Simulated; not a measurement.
Species: Rn2+. Configuration: [Hg] 6p4.

Method: scalar-relativistic Kohn-Sham, PBEsol, spin-polarised, spherical densities, point nucleus; open shells are filled with parallel spins first (spin-orbit coupling, left out, can overturn this in heavy ions); computed with a radial shooting solver on a logarithmic mesh with Libxc functionals.

Energy parts (eV):
total: -640811.47
kinetic: 735408.75
electron-nucleus: -1606882.13
Hartree: 241897.94
exchange-correlation: -11236.04

Orbitals (lengths in bohr, moments of r in powers of bohr; r(max) is where P^2 peaks):
1s up: occ. 1; eigenvalue (eV) -98640.06; <r> 0.01503; r(max) 0.009118
1s down: occ. 1; eigenvalue (eV) -98640.01; <r> 0.01503; r(max) 0.009118
2s up: occ. 1; eigenvalue (eV) -17978.51; <r> 0.06323; r(max) 0.05340
2s down: occ. 1; eigenvalue (eV) -17978.48; <r> 0.06323; r(max) 0.05340
2p up: occ. 3; eigenvalue (eV) -15243.01; <r> 0.05801; r(max) 0.04491
2p down: occ. 3; eigenvalue (eV) -15242.97; <r> 0.05801; r(max) 0.04491
3s up: occ. 1; eigenvalue (eV) -4424.151; <r> 0.1631; r(max) 0.1507
3s down: occ. 1; eigenvalue (eV) -4424.120; <r> 0.1631; r(max) 0.1507
3p up: occ. 3; eigenvalue (eV) -3651.060; <r> 0.1660; r(max) 0.1519
3p down: occ. 3; eigenvalue (eV) -3651.025; <r> 0.1660; r(max) 0.1519
3d up: occ. 5; eigenvalue (eV) -2911.850; <r> 0.1506; r(max) 0.1239
3d down: occ. 5; eigenvalue (eV) -2911.817; <r> 0.1506; r(max) 0.1239
4s up: occ. 1; eigenvalue (eV) -1069.570; <r> 0.3566; r(max) 0.3374
4s down: occ. 1; eigenvalue (eV) -1069.519; <r> 0.3566; r(max) 0.3374
4p up: occ. 3; eigenvalue (eV) -816.5506; <r> 0.3818; r(max) 0.3578
4p down: occ. 3; eigenvalue (eV) -816.4962; <r> 0.3818; r(max) 0.3578
4d up: occ. 5; eigenvalue (eV) -539.1460; <r> 0.3989; r(max) 0.3622
4d down: occ. 5; eigenvalue (eV) -539.0854; <r> 0.3988; r(max) 0.3622
4f up: occ. 7; eigenvalue (eV) -236.7209; <r> 0.4072; r(max) 0.3206
4f down: occ. 7; eigenvalue (eV) -236.6546; <r> 0.4071; r(max) 0.3206
5s up: occ. 1; eigenvalue (eV) -221.6103; <r> 0.7683; r(max) 0.7192
5s down: occ. 1; eigenvalue (eV) -221.4710; <r> 0.7683; r(max) 0.7193
5p up: occ. 3; eigenvalue (eV) -147.6713; <r> 0.8705; r(max) 0.8004
5p down: occ. 3; eigenvalue (eV) -147.5300; <r> 0.8700; r(max) 0.8005
5d up: occ. 5; eigenvalue (eV) -66.1470; <r> 1.075; r(max) 0.9349
5d down: occ. 5; eigenvalue (eV) -65.8578; <r> 1.071; r(max) 0.9344
6s up: occ. 1; eigenvalue (eV) -41.1877; <r> 1.809; r(max) 1.632
6s down: occ. 1; eigenvalue (eV) -39.8845; <r> 1.798; r(max) 1.620
6p up: occ. 3; eigenvalue (eV) -25.6529; <r> 2.236; r(max) 1.984
6p down: occ. 1; eigenvalue (eV) -24.1490; <r> 2.245; r(max) 1.974

The highest occupied level is 6p down at -24.149 eV. For comparison, the ionisation energy in NIST's Atomic Spectra Database is 29 eV (semi-empirical). In exact Kohn-Sham theory the highest level is minus the ionisation energy, but local and semilocal functionals leave it too shallow, through self-interaction and a potential that decays too fast; potentials with the right tail come closer.

The calculation behind this took 0.4 s (wall time) on one thread (processor not recorded).
